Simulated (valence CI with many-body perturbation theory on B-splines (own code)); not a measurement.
## Rn55+: what each term of the Hamiltonian does

Computed by relativistic CI+MBPT: three valence electrons over a frozen Dirac-Fock core [Ar] 3d10, a basis of 11 s, 11 p, 9 d, 7 f, 5 g, 2 h, 1 i functions for each j, with the one-electron correlation potential Σ1, the two-electron term Σ2, the three-electron term Σ3, Breit, model QED; selected CI, second order for the rest (own B-spline code, finite nucleus).

The last digits are not significant, and no measured levels were compared; by estimate large intervals hold to a few tenths of a per cent, small ones and those within an open d or f shell to about a per cent.

Each rung adds one term. CI alone is the Dirac-Coulomb CI over the frozen core; QED comes last and gives the full result, which names the levels. Energies are above (4s^2 4p1/2) J=1/2 on the same rung, in × 10³ cm⁻¹.

Levels are named by their leading jj configuration (3d3/2^4 stands for four electrons in 3d with j = 3/2), which in mixed levels can hold well under half, so a name can repeat and another be missing. Letters in brackets count levels of one name in rising energy.

```csv
Level,CI alone
(4s 4p1/2^2) J=1/2,1048.5
(4s^2 4p3/2) J=3/2,1783.3
(4s 4p1/2 4p3/2) J=3/2 [a],2687.5
(4s 4p1/2 4p3/2) J=5/2,2778.0
(4s 4p1/2 4p3/2) J=3/2 [b],2900.0
(4s 4p1/2 4p3/2) J=1/2,2922.0
(4s^2 4d3/2) J=3/2,3457.8
(4s^2 4d5/2) J=5/2,3812.7
(4p1/2^2 4p3/2) J=3/2,3944.8
(4s 4p1/2 4d3/2) J=3/2 [a],4275.0
(4s 4p1/2 4d3/2) J=5/2,4357.8
(4s 4p1/2 4d3/2) J=1/2,4493.9
(4s 4p1/2 4d3/2) J=3/2 [b],4514.0
(4s 4p3/2^2) J=5/2,4530.6
(4s 4p3/2^2) J=1/2,4698.9
(4s 4p3/2^2) J=3/2,4736.6
```

Q: What do these energies become with core correlation, Breit and QED?

A: (4s 4p1/2^2) J=1/2 1044.2 (-4.30); (4s^2 4p3/2) J=3/2 1769.9 (-13.44); (4s 4p1/2 4p3/2) J=3/2 [a] 2674.0 (-13.49); (4s 4p1/2 4p3/2) J=5/2 2760.9 (-17.12); (4s 4p1/2 4p3/2) J=3/2 [b] 2878.9 (-21.14); (4s 4p1/2 4p3/2) J=1/2 2898.1 (-23.96); (4s^2 4d3/2) J=3/2 3425.9 (-31.92); (4s^2 4d5/2) J=5/2 3777.8 (-34.87); (4p1/2^2 4p3/2) J=3/2 3917.9 (-26.84); (4s 4p1/2 4d3/2) J=3/2 [a] 4249.1 (-25.94); (4s 4p1/2 4d3/2) J=5/2 4328.8 (-29.00); (4s 4p1/2 4d3/2) J=1/2 4458.6 (-35.30); (4s 4p1/2 4d3/2) J=3/2 [b] 4478.3 (-35.67); (4s 4p3/2^2) J=5/2 4500.3 (-30.33); (4s 4p3/2^2) J=1/2 4665.4 (-33.55); (4s 4p3/2^2) J=3/2 4698.0 (-38.61).

Q: How does the ionisation energy move along the ladder, and which term matters most?

A: CI alone 3514.8, + Σ1 3517.0, + Σ2 3517.0, + Σ3 3517.0, + Breit 3511.6, + QED 3511.5 eV. The largest step is Breit, -5.3 eV. NIST lists 3510 ± 5 eV (theoretical).

Run time: the calculation behind this took 96 s of wall time on one thread of Arm Neoverse V2. The host was shared with other jobs.
